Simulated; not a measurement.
One start relaxed at several levels (unnamed code in def2-TZVP with def2 ECPs; PBE unrestricted, r2SCAN unrestricted, B3LYP (VWN5) unrestricted, PBE0 unrestricted): MoF6, multiplicity 1.

```xyz
7

Mo    -0.0076    -0.0389    -0.0057
F      1.0396    -0.4275    -1.3248
F     -1.0643     0.4622     1.3473
F     -1.0968     0.7348    -1.1520
F     -0.8366    -1.5099    -0.1758
F      0.8816     1.5043     0.1753
F      1.0840    -0.7251     1.1358
```
Charge 0, spin multiplicity 1.

Bonds are judged by distance (1.2 times the sum of covalent radii, 1.32 for bridging hydrogen, 1.5 where pieces are held stiffly; atoms across a flat four-ring of two O, N, S or halogen bridges, and doubly bridged s-block atoms, are not joined).

```csv
level,first stationary point,lowering from it (kcal/mol),final structure,point group,F–Mo bonds (Å),lowest mode (cm⁻¹),"rough cost (core-s, shared machine)"
PBE,minimum,0.0,"same bonds, octahedral",Oh,1.845,123,500
r2SCAN,minimum,0.0,"same bonds, octahedral",Oh,1.829,121,900
B3LYP (VWN5),minimum,0.0,"same bonds, octahedral",Oh,1.831,122,700
PBE0,minimum,0.0,"same bonds, octahedral",Oh,1.817,120,800
```

No other multiplicity that converged ends lower. At the end point <S²> = 0.00. Spin–orbit coupling is left out, which matters for heavy atoms.
